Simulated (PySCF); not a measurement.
# Trend along the halogens: MC molecules

PBE with triple-zeta basis sets in PySCF, for the lowest determinant that a PBE0 search found; no spin–orbit coupling. De refers to high-spin ground-configuration atoms. A positive dipole means M(−)C(+).

```
 M         basis  state (unpaired electrons)  Re (Å)  ωe (cm⁻¹)  De (eV)  μ (D)
 F    def2-TZVPP               doublet (π ↑)   1.287       1258     6.30  -0.86
Br    def2-TZVPP               doublet (π ↑)   1.832        716     4.12  -1.63
 I    def2-TZVPP               doublet (π ↑)   2.036        631     3.54  -1.91
At  x2c-TZVPPall               doublet (π ↑)   2.133        594      n/a  -2.12
```

Problem. The row for M = Cl is missing. Estimate Re, ωe and De as the mean of the rows for F and Br, and compare with the calculation.

Solution. The means are 1.559 Å, 987 cm⁻¹ and 5.21 eV. PBE in def2-TZVPP gives CCl as a doublet (π ↑) with Re = 1.660 Å, ωe = 856 cm⁻¹, De = 4.76 eV, so the estimate is off by -10.0 pm, +15 % and +0.45 eV.

The rows differ in basis set, which adds steps of its own.

Spin–orbit coupling is left out, which matters for elements this heavy, above all for dissociation energies. States were picked by a PBE0 search and need not be the measured ground states.
